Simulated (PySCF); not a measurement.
## SiGeBH6O4F

SiGeBH6O4F is a molecule drawn to mimic a surface site (built as: Si site whose three back bonds go to OGeH3, F, OB(OH)2; end group H), neutral, singlet. The structure, one conformer, was relaxed in the gas phase by PBE0-D3(BJ)/def2-SVP. No frequency run checks that it is a minimum.

SMILES: OB(O)O[SiH](F)[O][GeH3]

```xyz
14

Si    0.688    1.391    0.648
O     0.360    0.149    1.640
Ge    0.498   -1.636    1.641
F     2.170    1.209    0.025
O    -0.355    1.493   -0.634
B    -0.828    0.521   -1.470
O    -0.502   -0.784   -1.233
O    -1.621    0.835   -2.530
H     0.632    2.668    1.377
H     1.533   -2.068    0.593
H     0.968   -1.982    3.065
H    -0.895   -2.217    1.370
H    -0.886   -1.377   -1.887
H    -1.768    1.784   -2.591
```
Atom numbers follow the order of the file, from 1.

Shieldings: GIAO PBE0/pcSseg-1. Shifts are against computed references at the same level: H TMS (σ 31.27 ppm), Si TMS (σ 352.0 ppm). Core levels by delta-SCF with SCAN, pcX-2 on the ionised atom and pcseg-1 elsewhere, spin-free X2C (2p3/2 is the spin-free 2p value less a third of a first-order spin-orbit splitting); from the vacuum level, for chosen atoms.

(1) Give the NMR and core-level values of the distinct atoms.

(2) Which of O2, O5 holds its core electrons tightest, and by how much against the loosest?

(3) By CAM-B3LYP/def2-SVPD (TDDFT singlets, Tamm-Dancoff triplets, ionisation by delta-SCF), where does absorption start, and what does vertical ionisation take?

Results:

(1) 
```tsv
atoms	bonded to	σ (ppm)	δ (ppm)	core level (eV)
Si1	1 F + 2 O + 1 H	414.9	-62.9	2p3/2 108.56
O2	1 Ge + 1 Si	295.8	-	1s 537.66
Ge3	1 O + 3 H	1413.4	-	-
F4	1 Si	316.9	-	1s 692.21
O5	1 B + 1 Si	213.6	-	1s 538.57
B6	3 O	82.8	-	1s 198.62
O7	1 B + 1 H	245.4	-	-
O8	1 B + 1 H	245.1	-	-
H9	1 Si	26.96	4.30	-
H10 H11 H12	1 Ge	25.98	5.29	-
H13	1 O	28.03	3.24	-
H14	1 O	28.10	3.17	-
```

Values are those of this one static structure, with the three H of a rotating XH3 group averaged; atoms that internal rotation interchanges would show their mean in an NMR spectrum.

(2) O5 (bonded to 1 B + 1 Si), by 0.90 eV over O2 (bonded to 1 Ge + 1 Si).

(3) The lowest singlet lies at 7.57 eV (f 0.007), the strongest of the first 6 at 8.19 eV (f 0.053), the lowest triplet at 7.15 eV; vertical ionisation takes 11.12 eV.

Shieldings and excitations lack spin-orbit coupling, which matters at and next to atoms heavier than Zn.

Time and hardware: 3 timed runs behind this (inputs of 14 atoms) took 26 s to 5.8 min of wall time each, on one thread of Arm Neoverse V2. Of these: PBE0/pcSseg-1 NMR shielding, 26 s; TDDFT CAM-B3LYP/def2-SVPD, 5.8 min. The times give a sense of scale, and aren't a controlled comparison. The hosts were shared with other jobs, which can slow a run.
